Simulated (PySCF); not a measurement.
The gradient vanishes at this geometry of SiH5 (point group D5h).

```xyz
6

Si     0.0000     0.0000     0.0000
H      1.6072     0.0000     0.0000
H      0.4967     1.5285     0.0005
H     -1.3003     0.9447    -0.0009
H     -1.3003    -0.9447     0.0009
H      0.4967    -1.5285    -0.0005
```
Charge 0, spin multiplicity 2.

**Question.** Minimum or saddle, according to PBE0-D3(BJ)/def2-SVP, unrestricted, density fitting as run in PySCF 2.14.0?

**Answer.** Saddle of order 5, 1651i, 1651i, 528i, 528i cm⁻¹. Harmonic wavenumbers (cm⁻¹): 1651i, 1651i, 528i, 528i, 315i, 659, 659, 1298, 1299, 1662, 1662, 1761. The lowest imaginary mode moves mainly H2, H6, H3. Stepping along it and relaxing lowers the energy by 117.7 kcal/mol: it ends as a complex of H4Si + H (closest contact H4···H5 3.1 Å), SMILES [H].[SiH4], and the point group is then C3v (minimum of the loosely bound pieces). Grid noise in these wavenumbers is a few cm⁻¹. At the final point <S²> = 0.75. At the first point: <S²> is 1.79 against 0.75 for a pure state, so the energy is that of a mixture of spin states. At the end point: Which piece holds the spin is not read from the run. At the end point: Distances between the pieces and their soft modes are only loosely converged.
